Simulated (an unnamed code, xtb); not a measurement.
# How methods differ on C2H3CuOS (Cu(CO)(SMe))

The species is C2H3CuOS (8 atoms), meant as a singlet with charge 0. As SMILES, `C[S][Cu]<-[C-]#[O+]`. Geometry: a GFN2-xTB relaxation, a rough one for these elements and not checked as a minimum. This is one conformer, not always the lowest.

```xyz
8

Cu    0.4121   -0.9662    1.0122
C     0.4312   -0.9702    2.7825
O     0.4333   -0.9503    3.9238
S     0.3701   -0.9194   -1.1358
C    -0.3147    0.7194   -1.5738
H    -1.3179    0.8162   -1.1690
H    -0.3441    0.7696   -2.6577
H     0.3300    1.5009   -1.1823
```

Each level gives the dipole moment (D). The values are calculated.

```
                             level                   kind  program  value (D)   CPU time
                          GFN2-xTB         semi-empirical      xtb       3.79          –
                          GFN0-xTB         semi-empirical      xtb      10.15          –
                          GFN1-xTB         semi-empirical      xtb       1.41          –
                         HF/STO-3G           Hartree–Fock  unnamed       1.37      4.8 s
                          HF/3-21G           Hartree–Fock  unnamed       5.19      3.9 s
                       HF/def2-SVP           Hartree–Fock  unnamed       5.49      8.9 s
B3LYP/6-31G* (spherical functions)          global hybrid  unnamed       2.83       18 s
B3LYP/6-31G* (Cartesian functions)          global hybrid  unnamed       2.83       18 s
                     PBE0/def2-SVP          global hybrid  unnamed       3.61       16 s
                        CCSD/6-31G  coupled cluster or CI  unnamed       4.41       69 s
```

The values span 1.37 to 10.15 D. Magnitudes only. Sets without polarisation functions give poor dipoles. Times are those of the runs behind each value, whatever else they computed, on shared processors of several kinds: orders of magnitude only.

Wall times with 8 atoms in the input: unnamed code (7 runs), 3.9 to 69 s each. They ran on one thread of various Arm Neoverse and Intel Xeon processors. Each time covers all that its run computed. The hosts were shared, and the unnamed code was a development build.
